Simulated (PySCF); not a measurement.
Geometry (Å), atoms numbered from 1 in this order:
```xyz
18

Mo   -0.1707    0.1731    0.6210
O     0.0251   -0.0257    2.2563
C     1.8663   -0.0490   -0.1174
H     2.4619    0.7888    0.2744
H     1.8618    0.0035   -1.2171
H     2.3337   -0.9916    0.1894
C     0.2478    2.1160   -0.0785
H     0.4562    2.2067   -1.1550
H     1.0246    2.6436    0.4929
H    -0.7235    2.6106    0.1485
C    -2.1177   -0.2305   -0.0559
H    -2.5489    0.7905    0.0615
H    -2.6734   -0.9021    0.6145
H    -2.2388   -0.5592   -1.0978
C     0.0125   -1.8730   -0.1176
H    -0.9082   -2.4331    0.0995
H     0.8562   -2.3816    0.3648
H     0.1788   -1.8702   -1.2057
```

Geometry: PBE0-D3(BJ)/def2-SVP; GIAO shifts from PySCF, gas phase, scalar relativity only through the core potential, averaged over equivalent atoms.

At PBE0/pcSseg-1 (def2-TZVP on Mo) (185 basis functions, 100 s wall time on 1 thread of an Intel Xeon, shared host):
| atoms | δ (ppm) |
| --- | --- |
| O2 | 910.2 |
| C3/C7/C11/C15 | 50.2 |
| H4/H5/H6/H8/H9/H10/H12/H13/H14/H16/H17/H18 | 1.53 |

δ = σ(ref) − σ, references computed at the same level: $^{17}$O (σ = 334.56 ppm) against H2O; TMS for $^{13}$C (σ = 184.41 ppm), $^{1}$H (σ = 31.27 ppm).

**Question.** What do these become at B3LYP/pcSseg-1 (def2-TZVP on Mo)?

**Answer.** 
```csv
atoms,δ at B3LYP/pcSseg-1 (def2-TZVP on Mo),change
O2,904.3,-5.9
C3/C7/C11/C15,51.5,+1.3
H4/H5/H6/H8/H9/H10/H12/H13/H14/H16/H17/H18,1.55,+0.02
```

Chemical shifts δ = σref − σ; $^{17}$O (σ = 334.04 ppm) against H2O; TMS for $^{13}$C (σ = 179.24 ppm) and $^{1}$H (σ = 31.38 ppm), all at this level.

The largest change is at O2 (oxygen bonded to Mo). Cost: 185 basis functions, 72 s wall time on 1 thread of an Intel Xeon, shared host.

Mo is described by an effective core potential, so it has no shielding of its own here; spin–orbit effects on the atoms bonded to it, which can be large, are absent, and the values of these neighbours are rough. The averaged C atoms aren't alike in the static structure (σ from 122 to 147 ppm); the average presumes fast exchange among these sites. Unscaled 17O shifts of doubly bonded oxygen tend to come out too high, by tens of ppm or more. Experimental scales use liquid or dissolved standards, which lie at an offset from isolated H2O (liquid H2O: subtract about 36 ppm).
